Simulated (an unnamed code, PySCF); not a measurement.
This unnamed-code input computes a r2SCAN/def2-TZVPD energy:

Unnamed-code input:
```yaml
crystal:
  periodic: [false, false, false]
  atoms:
    - {symbol: K, position_ang: [-0.00000000, -0.00000000, -1.27568737]}
    - {symbol: Cl, position_ang: [0.00000000, 0.00000000, 1.42576824]}
basis:
  gaussian:
    orbitals: def2-TZVPD
hamiltonian:
  xc: {name: r2SCAN}
output: {forces: true}
```

Question: Write an input for the same energy in PySCF and say what it gives.

Answer: 
```python
from pyscf import gto, scf, dft

mol = gto.M(
    atom='''
    K    -0.00000000   -0.00000000   -1.27568737
    Cl    0.00000000    0.00000000    1.42576824
    ''',
    basis='def2-tzvpd',
    charge=0,
    spin=0,
    verbose=4,
)

mf = dft.RKS(mol, xc='r2scan').density_fit(auxbasis='def2-universal-jkfit')
mf.grids.level = 4
mf.conv_tol = 1e-9
mf.max_cycle = 100
mf.max_memory = 1500
mf.kernel()
if not mf.converged:
    mf = mf.newton()
    mf.kernel(mf.make_rdm1())
mf.analyze()
```
It gives -1060.14969 Eh, and the unnamed code -1060.14969 Eh, a difference of 0.00 mEh.
